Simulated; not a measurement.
Species: Hg2+. Configuration: [Xe] 4f14 5d10 (the NIST ground configuration).

Calculated with a radial shooting solver on a logarithmic mesh with Libxc functionals: scalar-relativistic Kohn-Sham, B86b exchange with PBE correlation, spin-polarised, spherical densities, point nucleus.

Energy parts (hartree):
total: -19623.0055
kinetic: 22035.2526
electron-nucleus: -48837.0376
Hartree: 7549.9764
exchange-correlation: -371.1970

Orbitals (lengths in bohr, moments of r in powers of bohr):
\begin{tabular}{lrrr}
orbital & occ. & eigenvalue (hartree) & <1/r> \\ \hline
1s & 2 & -3058.067 & 97.67 \\
2s & 2 & -542.5516 & 22.91 \\
2p & 6 & -467.8515 & 20.28 \\
3s & 2 & -129.2883 & 8.490 \\
3p & 6 & -107.7107 & 7.721 \\
3d & 10 & -85.03683 & 7.260 \\
4s & 2 & -28.97985 & 3.644 \\
4p & 6 & -21.90738 & 3.285 \\
4d & 10 & -13.52291 & 2.947 \\
5s & 2 & -5.05036 & 1.504 \\
4f & 14 & -4.22928 & 2.534 \\
5p & 6 & -3.15345 & 1.278 \\
5d & 10 & -1.05849 & 0.9087 \\
\end{tabular}

The highest occupied level is 5d at -28.803 eV. The density falls to 0.001 e/bohr^3 at r = 3.45 bohr. For comparison, the ionisation energy in NIST's Atomic Spectra Database is 34.49 eV (measured). In exact Kohn-Sham theory the highest level is minus the ionisation energy, but local and semilocal functionals leave it too shallow, through self-interaction and a potential that decays too fast; potentials with the right tail come closer. Summed over all electrons, <r^2> = 41.98 bohr^2, which gives a Langevin (diamagnetic) susceptibility term of -33.3 x 10^-6 cm^3/mol.

Timing: the run behind this needed 0.3 s on one thread (processor not recorded).
